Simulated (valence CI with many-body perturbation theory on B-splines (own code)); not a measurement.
Og XLV: magnetic and hyperfine properties of the levels

Calculated by relativistic CI+MBPT: six valence electrons over a frozen Dirac-Fock core [Xe] 4f14, radial functions for each j: 7 s, 7 p, 8 d, 6 f, 4 g, 1 h, with the one-electron correlation potential Σ1, the two-electron term Σ2, the three-electron term Σ3, Breit, model QED; selected CI, second order for the rest, scaled by the run's own slope (own B-spline code, finite nucleus).

The last digits are not significant, and no measured levels were compared; by estimate large intervals hold to a few tenths of a per cent, small ones and those within an open d or f shell to about a per cent. Among the levels kept, up to 530 cm⁻¹ of a level comes from second order outside the variational space, and about a tenth of that is noise between levels of different J, which matters for small intervals. The list stops below the first excitations out of the core. Only levels of the ground parity were solved; by the run's estimate the other parity begins above the list, which can be wrong where configurations are misplaced. The start configuration was taken from a lighter ion of the sequence.

A/g_I is the dipole constant over the nuclear g factor μ/I (μ in nuclear magnetons, uniformly magnetised nucleus), B/Q the quadrupole constant per barn. Both hold the static response of the core; the bare values leave it out. Large factors of s and p1/2 electrons are usually good to 5 to 10 %; those of open d and f shells near neutrality can be off by tens of per cent, and small factors of p3/2, d and f electrons come from cancelling terms and can be off by a factor of two or in sign, in half-filled shells by more. B is blank for J = 1/2, where it vanishes, and for nearly pure S terms. Energies count from the lowest level. Levels with J = 0 are left out.

Levels are named by their leading jj configuration (3d3/2^4 stands for four electrons in 3d with j = 3/2), which in mixed levels can hold well under half, so a name can repeat and another be missing. Letters in brackets count levels of one name in rising energy.

| Level | E (eV) | g | A/g_I (MHz) | A/g_I bare | B/Q (MHz/b) | B/Q bare |
| --- | --- | --- | --- | --- | --- | --- |
| (5d3/2^4 5d5/2^2) J=4 | 0.00 | 1.216 | 11200 | 16800 | 33800 | 29900 |
| (5d3/2^4 5d5/2^2) J=2 | 2.64 | 1.228 | 10600 | 16700 | -22400 | -19700 |
| (5d3/2^3 5d5/2^3) J=3 [a] | 51.12 | 1.315 | 3010 | 9330 | -5210 | -5470 |
| (5d3/2^3 5d5/2^3) J=4 [a] | 51.39 | 1.193 | 12300 | 17300 | 38000 | 35500 |
| (5d3/2^3 5d5/2^3) J=1 [a] | 52.80 | 1.210 | 12700 | 19100 | -10500 | -8610 |
| (5d3/2^3 5d5/2^3) J=5 | 54.48 | 1.133 | 17400 | 22000 | 22900 | 21500 |
| (5d3/2^3 5d5/2^3) J=6 | 54.84 | 1.100 | 20600 | 25200 | -45100 | -42300 |
| (5d3/2^3 5d5/2^3) J=2 [a] | 56.69 | 1.012 | 27100 | 30600 | -23300 | -20300 |
| (5d3/2^3 5d5/2^3) J=3 [b] | 57.32 | 1.071 | 22800 | 27100 | -2400 | -3590 |
| (5d3/2^3 5d5/2^3) J=1 [b] | 61.76 | 1.295 | 2430 | 7000 | 25400 | 22600 |
| (5d3/2^3 5d5/2^3) J=4 [b] | 62.38 | 1.056 | 24200 | 28400 | -40600 | -37900 |
| (5d3/2^3 5d5/2^3) J=3 [c] | 62.52 | 1.060 | 23800 | 28100 | -41800 | -37200 |
| (5d3/2^3 5d5/2^3) J=2 [b] | 62.56 | 1.124 | 18200 | 22900 | 54000 | 49100 |
| (5d3/2^2 5d5/2^4) J=2 [a] | 104.28 | 1.422 | -6650 | -42.8 | -13700 | -12400 |
| (5d3/2^2 5d5/2^4) J=4 [a] | 106.59 | 1.112 | 19000 | 23300 | 15900 | 16000 |
| (5d3/2^2 5d5/2^4) J=3 [a] | 107.15 | 1.204 | 11300 | 16200 | -9470 | -8450 |
| (5d3/2^2 5d5/2^4) J=5 | 108.33 | 1.091 | 21300 | 25800 | -25400 | -22400 |
| (5d3/2^2 5d5/2^4) J=6 | 109.80 | 1.057 | 23900 | 28100 | -34600 | -30600 |
| (5d3/2^2 5d5/2^4) J=1 | 110.33 | 0.982 | 29800 | 33300 | -10000 | -8950 |
| (5d3/2^2 5d5/2^4) J=3 [b] | 110.38 | 1.000 | 28500 | 32000 | -1690 | -1450 |
| (5d3/2^2 5d5/2^4) J=4 [b] | 111.80 | 1.042 | 25500 | 29800 | -729 | -1610 |
| (5d3/2^2 5d5/2^4) J=2 [b] | 112.04 | 1.053 | 24400 | 28600 | -25600 | -23600 |
| (5d3/2^2 5d5/2^4) J=2 [c] | 116.17 | 0.920 | 35200 | 38200 | 5930 | 5830 |
| (5d3/2^2 5d5/2^4) J=4 [c] | 117.86 | 1.160 | 15100 | 19700 | -45000 | -40800 |
| (5d3/2^2 5d5/2^4) J=2 [d] | 123.08 | 1.038 | 25300 | 29200 | 35600 | 32300 |

The calculation behind this took 42 min of wall time on one thread of Intel Xeon at 2.3 GHz. The host was shared with other jobs, which can slow a run.
